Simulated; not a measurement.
A set of 12 reactions (ligand exchange), with CCSD(T)/CBS values in kJ/mol:

```csv
reaction,ΔE
`O[SiH](F)O[SiH2]F` + `C[SiH](N)O` → `C[Si@H](O)N[Si@@H](O)F` + `O[SiH2]F`,45.2
`C[B]([GaH2])[TeH]` + `F[SiH2]N[SiH3]` → `F[SiH2][N]([SiH3])[GaH2]` + `CB[TeH]`,-73.5
`[BH2][Sb]([CH3])[CH3]` + `OC[SiH](F)F` → `BOC[SiH](F)F` + `[CH3][SbH][CH3]`,-144.0
`NC([SiH3])S` + `N[SiH](N)Cl` → `N[SiH](Cl)N[SiH3]` + `NCS`,-57.8
`[F][Al]([SH])[O][SiH3]` + `C[O][GeH]([OH])[Cl]` → `C[O][GeH]([Cl])[O][SiH3]` + `[OH][Al]([F])[SH]`,7.3
`B/N=C(/F)S` + `OB[SiH2][AlH2]` → `BOB[SiH2][AlH2]` + `N=C(F)S`,-2.1
`BN(C)[SiH2]F` + H₂Se → `F[SiH2][SeH]` + `BNC`,-12.3
`[GeH3][S][GeH3]` + `C=N` → `C=[N][GeH3]` + `[SH][GeH3]`,54.5
`OC(O)C[SiH3]` + `CCBS` → `CCBS[SiH3]` + `CC(O)O`,-58.4
`O[SiH2]SC[SiH3]` + `CNCF` → `CN([SiH3])CF` + `CS[SiH2]O`,-51.5
`[AlH2][CH2][GaH2]` + H₂Se → `[GaH2][SeH]` + `[CH3][AlH2]`,-101.6
`CO[SiH2]C[SiH3]` + `[NH2][GeH3]` → `CO[SiH2][NH][GeH3]` + `C[SiH3]`,-68.0
```

Calculated with an electronic-structure code (gas phase, PBE0-D4/def2-TZVP geometries, no zero-point term in ΔE). CCSD(T)/CBS is the MP2 limit (def2-TZVPP, def2-QZVPP) plus CCSD(T) − MP2 in def2-TZVPP, frozen cores. This one scheme is used for every species. Functionals use def2-TZVPP. B3LYP here is the variant with VWN-RPA as its local correlation; programs differ in this. Elements past krypton have def2 core potentials. For Ga, Ge, Sb, Se, Te outer-core shells are correlated without core-valence functions, which leaves a few kJ/mol of doubt a bond. Scalar relativity is left out up to krypton. One conformer a species, not always the lowest.

(1) Give the mean, mean absolute and largest difference (level minus CCSD(T)/CBS, kJ/mol) for: PBE0-D4, B3LYP-D4, ωB97X-V, ωB97M-V, B2PLYP, r2SCAN, PBE0, HF/def2-TZVPP, MP2/def2-TZVPP, SCS-MP2/def2-TZVPP, CCSD/def2-TZVPP, CCSD(T)/def2-TZVPP, HF/def2-QZVPP, MP2/CBS(def2). (Estimate.)

The largest T1 diagnostic in the set is 0.017, for `BOB[SiH2][AlH2]` (customary mark 0.02).

CCSD(T)/CBS is a level of theory with its own doubt, and the functionals carry their triple-zeta basis error, so these figures describe this set and don't rank the functionals.

## Answers

(1) Computed: 
| level | mean | mean absolute | largest |
| --- | --- | --- | --- |
| PBE0-D4 | 1.3 | 4.5 | -8.7 |
| B3LYP-D4 | -1.4 | 2.6 | -10.2 |
| ωB97X-V | -0.8 | 2.1 | -6.8 |
| ωB97M-V | -0.5 | 2.4 | -8.8 |
| B2PLYP | -1.8 | 3.7 | -9.7 |
| r2SCAN | -0.4 | 2.9 | -6.8 |
| PBE0 | 1.3 | 4.9 | -12.0 |
| HF/def2-TZVPP | -5.5 | 10.5 | 17.5 |
| MP2/def2-TZVPP | -1.1 | 2.7 | -8.7 |
| SCS-MP2/def2-TZVPP | -2.0 | 3.8 | -9.3 |
| CCSD/def2-TZVPP | -0.7 | 2.8 | -5.2 |
| CCSD(T)/def2-TZVPP | -0.3 | 2.3 | 4.6 |
| HF/def2-QZVPP | -5.8 | 11.3 | 19.7 |
| MP2/CBS(def2) | -0.8 | 2.0 | -4.6 |

Wall-clock times of runs on species here (3 to 15 atoms): PBE0-D4/def2-TZVPP single point (47 runs), 0.56 to 15 s each on 2 to 4 threads, plus one NVIDIA H100 GPU for 5 of the runs; wB97X-V/def2-TZVPP single point (47 runs), 1.3 to 17 s each on 2 to 4 threads, plus one NVIDIA H100 GPU for 5 of the runs; CCSD(T)/def2-QZVPP single point (5 runs), 7.5 s to 6.2 min each on 2 threads, plus one NVIDIA H100 GPU for 2 of the runs; PBE0-D4/def2-TZVP vibrational analysis (34 runs), 4.5 s to 4.3 min each on 2 to 4 threads, plus one NVIDIA H100 GPU for one of the runs. They ran on various AMD EPYC, Arm Neoverse and Intel Xeon processors (where recorded). Some hosts and some GPUs were shared with other jobs. The program was a development build.
